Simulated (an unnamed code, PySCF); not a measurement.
Input for the unnamed code:
Unnamed-code input:
```yaml
crystal:
  periodic: [false, false, false]
  atoms:
    - {symbol: C, position_ang: [-0.58722347, -1.34233071, -0.01665540]}
    - {symbol: C, position_ang: [0.72483866, -1.11555901, -0.21402947]}
    - {symbol: Si, position_ang: [1.00410649, 0.74584399, -0.10262398]}
    - {symbol: C, position_ang: [-0.82971314, 1.03765891, 0.22474809]}
    - {symbol: C, position_ang: [-1.43890374, -0.16266385, 0.22373427]}
    - {symbol: H, position_ang: [-1.03131349, -2.32559879, -0.02655408]}
    - {symbol: H, position_ang: [1.44215828, -1.89772711, -0.39860849]}
    - {symbol: H, position_ang: [2.16313959, 1.60676650, -0.22108212]}
    - {symbol: H, position_ang: [-1.34834372, 1.96741197, 0.38902024]}
    - {symbol: H, position_ang: [-2.49712141, -0.29530048, 0.38717522]}
basis:
  gaussian:
    orbitals: STO-3G
hamiltonian:
  xc: revpbe
total_charge: 1
accuracy: high
```

### Question
Convert this to an input for PySCF.

### Answer
One answer among several that fit: 
```python
from pyscf import gto, scf, dft

mol = gto.M(
    atom='''
C    -0.587223   -1.342331   -0.016655
C     0.724839   -1.115559   -0.214029
Si    1.004106    0.745844   -0.102624
C    -0.829713    1.037659    0.224748
C    -1.438904   -0.162664    0.223734
H    -1.031313   -2.325599   -0.026554
H     1.442158   -1.897727   -0.398608
H     2.163140    1.606766   -0.221082
H    -1.348344    1.967412    0.389020
H    -2.497121   -0.295300    0.387175
''',
    basis='sto-3g',
    charge=1,
    spin=0,
    verbose=4,
)

mf = dft.RKS(mol)
mf.xc = 'revpbe'
mf.grids.atom_grid = (99, 590)
mf.grids.prune = None
mf.kernel()
```

Both were run: the unnamed code gave -439.300088 Eh and PySCF -439.300088 Eh, 0.000 mEh apart.
